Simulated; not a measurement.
Reactions of `C[O][GaH2]`.

Gas-phase electronic energies from the program, PBE0-D4/def2-TZVP geometries. CBS: MP2 limit from def2 TZ/QZ plus the TZ coupled-cluster correction, frozen cores. This one scheme is used for every species. Functionals use def2-TZVPP. B3LYP here is the variant with VWN-RPA as its local correlation; programs differ in this. No spin–orbit coupling; open shells (•) take unrestricted orbitals. For Ga outer-core shells are correlated without core-valence functions, which leaves a few kJ/mol of doubt a bond. Scalar relativity is left out up to krypton. Each species was taken in one conformer, which may not be the lowest.

```tsv
reaction	CCSD(T)/CBS(def2) (kJ/mol)
`C[O][GaH2]` + `CCC(C)N` → `C[O][GaH][CH3]` + `CC(C)N`	-42
`C[O][GaH2]` + `NB1CS1` → `[GaH2][NH]B1CS1` + CH₃OH	9
`C[O][GaH2]` + `[CH3][Al]([NH2])[Cl]` → `C[NH][Al]([CH3])[Cl]` + `[OH][GaH2]`	-16
`C[O][GaH2]` → `[CH3]`• + `[O][GaH2]`•	?
```

**Question.** Fill in the missing values. (An estimate is asked.)

**Answer.** The calculation gave: `C[O][GaH2]` → `[CH3]`• + `[O][GaH2]`•: +402.3 kJ/mol.

Largest T1 diagnostic: 0.019, for `[O][GaH2]`•.

Wall-clock times of runs on species here: PBE0-D4/def2-TZVP vibrational analysis (12 runs), 3.1 s to 4 min each. They ran on 2 to 4 threads of various AMD EPYC, Arm Neoverse and Intel Xeon processors (where recorded), plus one NVIDIA H100 GPU for one of the runs. Some shared hosts and GPUs; development build.
